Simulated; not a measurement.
Reactions of `CC[N](C)[Hf]([OH])([OH])[F]`.

Computed with an electronic-structure code on PBE0-D4/def2-TZVP structures; ΔE is electronic, products minus reactants. CCSD(T)/CBS adds triple-zeta CCSD(T) − MP2 to the extrapolated MP2 energy (def2 sets, frozen cores). This one scheme is used for every species. DFT in def2-TZVPP. Elements past krypton have def2 core potentials. For Ga, Hf, I, In outer-core shells are correlated without core-valence functions, which leaves a few kJ/mol of doubt a bond. Scalar relativity is left out up to krypton. One conformer a species, not always the lowest.

```csv
reaction,ωB97M-V (eV),HF/CBS(def2) (eV),CCSD/CBS(def2) (eV),CCSD(T)/CBS(def2) (eV)
`CC[N](C)[Hf]([OH])([OH])[F]` + NH₃ → `[NH2][Hf]([OH])([OH])[F]` + ethylmethylamine,-0.02,-0.23,-0.03,0.03
`CC[N](C)[Hf]([OH])([OH])[F]` + ethylmethylamine → `CC[N](C)[Hf]([OH])([OH])[N](C)CC` + H–F,1.36,1.69,1.28,1.21
`CC[N](C)[Hf]([OH])([OH])[F]` + H₂O → `[OH][Hf]([OH])([OH])[F]` + ethylmethylamine,-0.75,-1.01,-0.71,-0.65
`CC[N](C)[Hf]([OH])([OH])[F]` + H–F → `[OH][Hf]([OH])([F])[F]` + ethylmethylamine,-1.31,-1.60,-1.24,-1.17
`CC[N](C)[Hf]([OH])([OH])[F]` + `N=C=O` → `O=C=[N][Hf]([OH])([OH])[F]` + ethylmethylamine,-0.84,-1.22,-0.87,-0.81
`CC[N](C)[Hf]([OH])([OH])[F]` + `CC[N](C)[GaH][Cl]` → `CC[N](C)[Hf]([OH])([OH])[N](C)CC` + `[F][GaH][Cl]`,0.89,0.90,0.95,0.93
`CC[N](C)[Hf]([OH])([OH])[F]` + HCl → `[OH][Hf]([OH])([F])[Cl]` + ethylmethylamine,-1.15,-1.47,-1.13,-1.08
`CC[N](C)[Hf]([OH])([OH])[F]` + `[NH2][InH][Cl]` → `[NH2][Hf]([OH])([OH])[F]` + `CC[N](C)[InH][Cl]`,0.02,0.01,-0.03,-0.03
`CC[N](C)[Hf]([OH])([OH])[F]` + `C#[C][AlH2]` → `C#[C][Hf]([OH])([OH])[F]` + `CC[N](C)[AlH2]`,-0.09,-0.10,-0.05,-0.05
`CC[N](C)[Hf]([OH])([OH])[F]` + HI → `[OH][Hf]([OH])([F])[I]` + ethylmethylamine,-1.02,-1.34,-1.04,-1.00
```

Largest T1 diagnostic: 0.018, for `N=C=O`.

Wall-clock times of runs on species here (2 to 29 atoms): PBE0-D4/def2-TZVPP single point (22 runs), 0.15 to 12 s each on 2 to 11 threads, plus one NVIDIA H100 GPU for 4 of the runs; PBE0-D4/def2-TZVP vibrational analysis (16 runs), 0.8 s to 3 min each on 2 to 4 threads. They ran on various AMD EPYC, Arm Neoverse and Intel Xeon processors (where recorded). Some hosts and some GPUs were shared, and the program was a development build.
